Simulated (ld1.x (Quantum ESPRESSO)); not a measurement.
**Pt: RRKJ pseudisation with LDA (PZ), scalar-relativistic reference atom.**

platinum, norm-conserving RRKJ (Kleinman–Bylander form), made with ld1.x (Quantum ESPRESSO) 7.5 (LDA (PZ), scalar-relativistic). Core [Kr] 4d10 4f14, reference 5s2 5p6 5d9 6s0.75 6p0.25. Waves: 5s (bound): rc 0.90 bohr; 5p (bound): rc 1.90 bohr; 5d (bound): rc 2.00 bohr. Local part: the d channel. Core correction: a·sin(br)/r model core, default radius (core density twice the valence density). rho0 = 0.01.

Occupied shells without a wave of their own: 6p, 6s. They enter only through the test configuration that unscreens the potential, and ld1.x also counts them in the model core charge.

All-electron outer shells of the reference configuration (LDA (PZ), scalar-relativistic, ld1.x):

| shell | level (eV) | outermost node (bohr) | outermost maximum (bohr) |
| --- | --- | --- | --- |
| 4d | -307.33 | 0.20 | 0.42 |
| 5s | -102.75 | 0.49 | 0.87 |
| 4f | -71.05 | – | 0.38 |
| 5p | -56.84 | 0.53 | 0.98 |
| 5d | -6.90 | 0.57 | 1.26 |
| 6s | -6.38 | 1.14 | 2.35 |
| 6p | -1.30 | 1.36 | 3.55 |

Task: Does this generation succeed?

Result: No. ld1.x (Quantum ESPRESSO) 7.5 stopped with "run_pseudo: Errors in PS-KS equation": the pseudo-atom solver did not find the valence states with the expected number of nodes, which is the usual sign of a ghost state. Before that it printed "Warning: n=2, l=0 expected 1 nodes, found 2".

Run time: the run behind this lasted 0.8 s of wall time on one thread (processor not recorded).
